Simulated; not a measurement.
Input:
A basis named .json is the Basis Set Exchange file of that set.

Input:
```yaml
crystal:
  periodic: [false, false, false]
  atoms:
    - {symbol: Hg, position_ang: [-0.00000000, -0.00000000, -1.87332638]}
    - {symbol: Hg, position_ang: [0.00000000, 0.00000000, 1.87332638]}
basis:
  gaussian:
    orbitals: def2-TZVPPD.json
    fitting: {mean_field: def2-universal-jkfit, correlation: def2-TZVPPD-RIFIT.json}
magnetization: {spin_polarized: false}
correlation: {method: mp2, electrons: outside_noble_gas}
```

### Question
Predict the final energy.

### Answer
-305.98738 Eh (RI-MP2/def2-TZVPPD). The basis has 124 functions.
